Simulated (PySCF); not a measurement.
**Basis-set dependence of population analyses: `C=CCBBr`**

C3H6BBr.
Geometry (PBE0-D3(BJ)/def2-SVP, Å), atoms numbered from 1 in this order:
```xyz
11
C3H6BBr angstrom
C      1.2079    0.2789    0.0390
C      0.0869   -0.3922    0.3055
C     -1.0931   -0.4891   -0.6044
B     -2.4857   -0.0011   -0.0973
Br    -2.8443    0.3682    1.7398
H      1.3491    0.8125   -0.9069
H      2.0278    0.3230    0.7602
H     -0.0065   -0.9047    1.2704
H     -0.8949   -0.0226   -1.5858
H     -1.3024   -1.5544   -0.8545
H     -3.4227    0.1202   -0.8467
```

PBE0 throughout (PySCF), one geometry, spherical d and f functions. The structure is a single PBE0-D3(BJ)/def2-SVP conformer in the gas phase; no vibrational or solvent corrections. The calculation is non-relativistic, for bromine too. The first 7 of 10 kinds of atom are listed.

Mulliken charges (e):

```json
{"basis": "STO-3G", "functions": "44", "C1": "-0.176", "C2": "-0.078", "C3": "-0.252", "B4": "+0.147", "Br5": "-0.036", "H6": "+0.076", "H7": "+0.081"}
{"basis": "pcSseg-0", "functions": "73", "C1": "-0.409", "C2": "-0.216", "C3": "-0.868", "B4": "+0.285", "Br5": "-0.117", "H6": "+0.212", "H7": "+0.221"}
{"basis": "6-31G", "functions": "75", "C1": "-0.360", "C2": "-0.076", "C3": "-0.557", "B4": "+0.047", "Br5": "+0.024", "H6": "+0.153", "H7": "+0.160"}
{"basis": "6-31G*", "functions": "100", "C1": "-0.398", "C2": "-0.075", "C3": "-0.527", "B4": "+0.177", "Br5": "-0.129", "H6": "+0.164", "H7": "+0.173"}
{"basis": "cc-pVDZ", "functions": "113", "C1": "-0.037", "C2": "-0.127", "C3": "-0.051", "B4": "+0.070", "Br5": "-0.091", "H6": "+0.033", "H7": "+0.045"}
{"basis": "def2-SVP", "functions": "118", "C1": "-0.086", "C2": "-0.112", "C3": "-0.077", "B4": "+0.082", "Br5": "-0.105", "H6": "+0.042", "H7": "+0.053"}
{"basis": "aug-cc-pVDZ", "functions": "182", "C1": "+0.332", "C2": "+1.026", "C3": "+0.608", "B4": "-0.477", "Br5": "-0.192", "H6": "-0.419", "H7": "-0.387"}
{"basis": "def2-TZVP", "functions": "208", "C1": "-0.291", "C2": "-0.105", "C3": "-0.227", "B4": "+0.023", "Br5": "-0.098", "H6": "+0.120", "H7": "+0.129"}
{"basis": "cc-pVTZ", "functions": "247", "C1": "-0.282", "C2": "-0.108", "C3": "-0.164", "B4": "+0.033", "Br5": "-0.088", "H6": "+0.108", "H7": "+0.120"}
```

IAO charges (e):

```json
{"basis": "STO-3G", "functions": "44", "C1": "-0.272", "C2": "-0.133", "C3": "-0.400", "B4": "-0.008", "Br5": "+0.090", "H6": "+0.128", "H7": "+0.135"}
{"basis": "pcSseg-0", "functions": "73", "C1": "-0.309", "C2": "-0.128", "C3": "-0.422", "B4": "+0.042", "Br5": "+0.003", "H6": "+0.137", "H7": "+0.149"}
{"basis": "6-31G", "functions": "75", "C1": "-0.325", "C2": "-0.125", "C3": "-0.421", "B4": "+0.043", "Br5": "-0.001", "H6": "+0.143", "H7": "+0.154"}
{"basis": "6-31G*", "functions": "100", "C1": "-0.314", "C2": "-0.120", "C3": "-0.413", "B4": "+0.081", "Br5": "-0.022", "H6": "+0.137", "H7": "+0.148"}
{"basis": "cc-pVDZ", "functions": "113", "C1": "-0.321", "C2": "-0.120", "C3": "-0.413", "B4": "+0.071", "Br5": "-0.013", "H6": "+0.138", "H7": "+0.149"}
{"basis": "def2-SVP", "functions": "118", "C1": "-0.312", "C2": "-0.116", "C3": "-0.409", "B4": "+0.073", "Br5": "-0.010", "H6": "+0.134", "H7": "+0.145"}
{"basis": "aug-cc-pVDZ", "functions": "182", "C1": "-0.334", "C2": "-0.124", "C3": "-0.419", "B4": "+0.073", "Br5": "-0.017", "H6": "+0.143", "H7": "+0.155"}
{"basis": "def2-TZVP", "functions": "208", "C1": "-0.333", "C2": "-0.123", "C3": "-0.422", "B4": "+0.073", "Br5": "-0.015", "H6": "+0.143", "H7": "+0.154"}
{"basis": "cc-pVTZ", "functions": "247", "C1": "-0.333", "C2": "-0.123", "C3": "-0.422", "B4": "+0.073", "Br5": "-0.015", "H6": "+0.143", "H7": "+0.154"}
```

Question: Which scheme is steadiest as the basis changes?

Answer: Largest range over the bases for any column: IAO 0.11 e, Mulliken 1.48 e. IAO charges move least and Mulliken charges most, counted in e. Without the minimal STO-3G basis the ranges are IAO 0.04, Mulliken 1.48 e.

Question: How much do the charges still move between the two largest bases, def2-TZVP and cc-pVTZ?

Answer: At most, over all atoms: Mulliken 0.063 e, IAO 0.001 e.

Question: What do the same runs give for the total energy, the frontier levels and the dipole moment?

Answer: 
```csv
basis,energy (Eh),HOMO (eV),LUMO (eV),μ (D)
STO-3G,-2686.6786,-5.33,1.56,0.97
pcSseg-0,-2713.2698,-7.51,-1.49,1.51
6-31G,-2716.0472,-7.24,-1.27,1.57
6-31G*,-2716.1458,-7.17,-1.22,1.39
cc-pVDZ,-2716.4388,-7.29,-1.32,1.21
def2-SVP,-2716.0450,-7.34,-1.35,1.16
aug-cc-pVDZ,-2716.4479,-7.42,-1.48,1.27
def2-TZVP,-2716.5069,-7.41,-1.44,1.22
cc-pVTZ,-2716.5510,-7.40,-1.43,1.24
```

The dipole is fixed by the density alone, so its range of 0.60 D shows that the density itself changes with the basis, not only its division among atoms.

Time and hardware: 9 timed runs behind this (inputs of 11 atoms) took 3.9 to 28 s of wall time each (median 7.6 s), on one thread of Arm Neoverse V1 or Arm Neoverse V2. Among them: PBE0/STO-3G NMR shielding, 3.9 s; PBE0/6-31G* NMR shielding, 6.8 s; PBE0/6-31G NMR shielding, 7.5 s; PBE0/cc-pVDZ NMR shielding, 8.4 s; PBE0/def2-TZVP NMR shielding, 19 s; PBE0/cc-pVTZ NMR shielding, 28 s. Each time covers all that its run computed. The hosts were shared with other jobs.
